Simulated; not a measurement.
The numbers below are computed, except where a source is named.
All-electron atom: Bk III in [Rn] 5f9. Code: a radial shooting solver on a logarithmic mesh with Libxc functionals. Model: Dirac Kohn-Sham, LB94 model potential, spin-unpolarised, spherical densities, finite nucleus; open shells fill j = l - 1/2 first; Fermi nuclear charge, rms radius 5.82 fm (estimated from 0.836 A^(1/3) + 0.57 fm).

Unscreened Slater integrals over Kohn-Sham orbitals (cm^-1). Large and small components are both included. Empty in this configuration: 7s1/2.

F0(5f7/2,5f7/2): 162790
F2(5f7/2,5f7/2): 79227
F4(5f7/2,5f7/2): 51216
F6(5f7/2,5f7/2): 37424
F0(5f7/2,5f5/2): 165470
F2(5f7/2,5f5/2): 80657
F4(5f7/2,5f5/2): 52193
G2(5f7/2,5f5/2): 80540
G4(5f7/2,5f5/2): 52133
G6(5f7/2,5f5/2): 38117
F0(5f7/2,6p3/2): 127980
F2(5f7/2,6p3/2): 55434
G2(5f7/2,6p3/2): 36736
G4(5f7/2,6p3/2): 26834
F0(5f7/2,6p1/2): 143580
G4(5f7/2,6p1/2): 36510
F0(5f7/2,7s1/2): 77859
G3(5f7/2,7s1/2): 5907.6
F0(5f5/2,5f5/2): 168270
F2(5f5/2,5f5/2): 82229
F4(5f5/2,5f5/2): 53283
F0(5f5/2,6p3/2): 129170
F2(5f5/2,6p3/2): 54968
G2(5f5/2,6p3/2): 35171
G4(5f5/2,6p3/2): 25883
F0(5f5/2,6p1/2): 145280
G2(5f5/2,6p1/2): 49824
F0(5f5/2,7s1/2): 78149
G3(5f5/2,7s1/2): 5514.9
F0(6p3/2,6p3/2): 113170
F2(6p3/2,6p3/2): 61690
F0(6p3/2,6p1/2): 121680
G2(6p3/2,6p1/2): 61024
F0(6p3/2,7s1/2): 74473
G1(6p3/2,7s1/2): 11150
F0(6p1/2,6p1/2): 133450
F0(6p1/2,7s1/2): 76275
G1(6p1/2,7s1/2): 6108.5
F0(7s1/2,7s1/2): 62572

Cost: the run behind this took 0.27 s of wall time on one thread (processor not recorded).
